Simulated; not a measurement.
Harmonic frequencies (cm⁻¹) at PBE0-D4/def2-TZVP from the program: 58, 94, 115, 233, 265, 365, 447, 536, 560, 653, 699, 794, 883, 935, 944, 988, 1016, 1067, 1250, 1265, 1406, 1463, 1488, 1491, 2187, 2206, 2221, 2228, 3043, 3069, 3110, 3112, 3134.

Each molecule was computed in one conformer, which needn't be the lowest.

(1) Which molecule is it?
A. `CC[AsH]C`
B. `C[As](C)[SiH3]`
C. `CC[AsH][SiH3]`
D. `C[AsH]C[SiH3]`

Results:

(1) C.

Wall-clock times of runs on species here: PBE0-D4/def2-TZVP vibrational analysis (4 runs), 3.1 to 3.7 min each. They ran on 4 threads of various AMD EPYC, Arm Neoverse and Intel Xeon processors (where recorded). Some shared hosts; development build.
